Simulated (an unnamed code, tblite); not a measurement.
Cost and result up the ladder for C₁₁H₃₉O₂₀Sn₁₂⁺ (started as a model of: [(RSn)12O14(OH)6]2+, R = Me) (82 atoms). Charge 1, multiplicity 1. Geometry: PBE-D4/def2-SVP.

```xyz
82

Sn   -1.537    2.005    3.265
Sn   -1.648   -1.490    2.871
Sn   -3.509    0.435    0.817
Sn    0.982   -2.727    1.157
Sn   -2.109    0.464   -2.253
Sn    1.320    2.856    1.472
Sn   -1.135    3.157   -0.636
Sn    1.965   -0.046    2.787
Sn   -1.490   -2.471   -0.961
Sn    1.281   -1.459   -2.528
Sn    1.489    1.938   -2.335
Sn    3.368    0.000   -0.261
O    -1.638    0.299    1.768
O    -0.757    3.144    1.378
O     0.754    1.587    3.046
O     0.519   -1.555    2.853
O    -1.140   -2.662    1.070
O    -2.688    1.760   -0.689
O    -2.835   -0.908   -0.803
O     2.559   -1.371    1.173
O     0.635   -2.725   -0.914
O    -0.652    1.946   -2.374
O    -0.853   -1.191   -2.556
O     1.018    3.085   -0.608
O     2.743    1.303    1.297
O     1.452    0.157   -1.173
O    -1.608   -0.064    4.423
O    -3.647    2.051    2.166
O    -3.731   -1.240    2.220
O     1.592    0.292   -3.777
O     3.344   -1.511   -1.845
O     3.556    1.646   -1.685
C    -1.987   -3.277    4.038
C    -5.545    0.400    0.094
C     1.678   -4.674    1.720
C    -3.445    0.606   -3.922
C     2.373    4.600    2.144
C    -1.848    5.040   -1.373
C     3.372   -0.343    4.377
C    -2.423   -4.228   -1.758
C     1.457   -2.949   -4.073
C     1.880    3.511   -3.753
C     5.461   -0.188    0.210
H    -2.039   -0.278    5.271
H    -4.509    2.207    2.596
H    -4.289   -2.010    2.002
H     1.202    0.366   -4.668
H     3.847   -2.343   -1.775
H     4.090    2.426   -1.439
H    -2.173   -4.122    3.350
H    -1.079   -3.472    4.640
H    -2.857   -3.127    4.704
H    -5.691    1.286   -0.552
H    -5.702   -0.526   -0.489
H    -6.247    0.437    0.949
H     1.045   -5.436    1.231
H     2.730   -4.784    1.398
H     1.606   -4.763    2.819
H    -3.247    1.553   -4.456
H    -3.270   -0.257   -4.591
H    -4.483    0.591   -3.541
H     3.306    4.282    2.644
H     2.601    5.232    1.266
H     1.726    5.151    2.851
H    -1.085    5.813   -1.168
H    -2.021    4.947   -2.461
H    -2.792    5.285   -0.852
H     3.252   -1.370    4.766
H     4.393   -0.198    3.977
H     3.163    0.395    5.173
H    -3.211   -3.924   -2.471
H    -1.651   -4.830   -2.272
H    -2.861   -4.806   -0.924
H     2.328   -2.708   -4.710
H     1.590   -3.936   -3.594
H     0.527   -2.943   -4.671
H     2.087    4.442   -3.194
H     2.751    3.229   -4.373
H     0.981    3.644   -4.384
H     5.609   -1.129    0.771
H     6.044   -0.200   -0.729
H     5.756    0.673    0.837
```

The unnamed code on 11 threads of AMD EPYC 7R13 on a shared host and a whole NVIDIA H100 80GB HBM3; xTB runs through tblite. Times are rough, summed over both states, and most runs start from the orbitals of an earlier one. PBE0-D4/def2-SVP serves as the yardstick here, not as an exact answer. The other state is a triplet.

In the def2 sets Sn takes a core potential; there is no spin–orbit coupling. The xTB rows come from tblite. Single mean-field runs in def2-SVP are fitted with def2-universal-jkfit.

xTB has no spin-polarisation term.

| level | functions | wall time |
| --- | --- | --- |
| GFN1-xTB | 310 | – |
| GFN2-xTB | 271 | – |
| PBE-D4/def2-SVP | 941 | 19 s |
| PBE0-D4/def2-SVP (with forces) | 941 | 31 s |

Question: Estimate what each level gives for the vertical triplet (eV).

Answer: 
| level | vertical triplet (eV) | difference from PBE0-D4/def2-SVP (eV) |
| --- | --- | --- |
| GFN1-xTB | 2.69 | -0.79 |
| GFN2-xTB | 2.34 | -1.14 |
| PBE-D4/def2-SVP | 2.82 | -0.66 |
| PBE0-D4/def2-SVP (with forces) | 3.48 | 0.00 |
